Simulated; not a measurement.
Frontier orbitals of C₂H₇AlSn, SMILES `[CH3][Al]1[CH2][SnH2]1`.

| atom | x (Å) | y (Å) | z (Å) |
| --- | --- | --- | --- |
| C1 | -0.302 | -2.407 | 0.007 |
| Al2 | -0.059 | -0.479 | -0.013 |
| C3 | 0.708 | 1.063 | 0.838 |
| Sn4 | -0.419 | 1.861 | -0.963 |
| H5 | -1.366 | -2.657 | 0.049 |
| H6 | 0.199 | -2.871 | 0.861 |
| H7 | 0.094 | -2.851 | -0.911 |
| H8 | 1.784 | 1.242 | 0.786 |
| H9 | 0.326 | 1.419 | 1.797 |
| H10 | -1.621 | 2.970 | -0.459 |
| H11 | 0.654 | 2.709 | -1.992 |

Charge 0, multiplicity 1. Correlated methods include outer-core shells of Sn, which these sets cover unevenly. Sn takes the def2 core potential. The geometry is a stationary point of PBE0-D4/def2-TZVP. Basis def2-TZVPP.

Orbital energies of one run (eV). Highest occupied ones, from the top: -5.40, -6.40, -8.14, -8.74, -10.47, -10.63, -11.13, -11.16, -12.92, -17.80, -19.09, -26.98, -26.99, -27.06. Empty: -1.94, -1.26, -0.11, 0.39, 1.14, 1.37.

(1) Which functional gave them?
A. HSE06 (plane-wave form)
B. PBE0
C. r2SCAN0
D. revPBE

## Answers

(1) A. HOMO energies: HSE06 -5.40, PBE0 -5.78, r2SCAN0 -5.90, revPBE -4.85 eV.

Wall times of runs on this molecule (11 atoms): PBE0-D4/def2-TZVPP single point, 1.7 s; PBE0-D4/def2-TZVP relaxation, 15 s; PBE0-D4/def2-TZVP vibrational analysis, 80 s. They ran on 4 threads of Intel Xeon 6975P-C. The hosts were shared with other jobs. The program was a development build.
